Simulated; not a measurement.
Start from `CSB(O)Cl` and change one atom or group to get `CSBO`.

PBE0-D4/def2-TZVP geometries, multiplicity 1. Each molecule was computed in one conformer, which needn't be the lowest.

```
                                        property  `CSB(O)Cl`
               HOMO energy (PBE/def2-TZVPP) / eV       -6.10
size of the dipole moment (B3LYP/def2-TZVPP) / D        2.05
              HOMO energy (PBE0/def2-TZVPP) / eV       -7.31
             HOMO–LUMO gap (PBE/def2-TZVPP) / eV        5.24
           HOMO–LUMO gap (B3LYP/def2-TZVPP) / eV        6.96
  size of the dipole moment (PBE/def2-TZVPP) / D        2.07
```

(1) What does the change do to each property? (Estimate.)

## Answers

(1) The program gave:
| property | `CSBO` | shift |
| --- | --- | --- |
| HOMO energy (PBE/def2-TZVPP) / eV | -5.93 | 0.17 |
| size of the dipole moment (B3LYP/def2-TZVPP) / D | 2.17 | 0.12 |
| HOMO energy (PBE0/def2-TZVPP) / eV | -7.12 | 0.19 |
| HOMO–LUMO gap (PBE/def2-TZVPP) / eV | 5.07 | -0.17 |
| HOMO–LUMO gap (B3LYP/def2-TZVPP) / eV | 6.73 | -0.23 |
| size of the dipole moment (PBE/def2-TZVPP) / D | 2.04 | -0.03 |

Dipoles are sizes alone; their direction can turn.

B3LYP here is the variant with VWN-RPA as its local correlation; programs differ in this.

Positive LUMOs are unbound, so they and the gaps depend on the basis.

Wall-clock times of runs on species here (9 atoms): PBE0-D4/def2-TZVPP single point (2 runs), 2.4 to 2.9 s each on 2 to 4 threads; PBE0-D4/def2-TZVP relaxation (2 runs), 28 to 72 s each on 2 to 4 threads; PBE0-D4/def2-TZVP vibrational analysis, 1.7 min on 2 threads. They ran on Arm Neoverse V1 or Arm Neoverse V2. The hosts were shared, and the program was a development build.
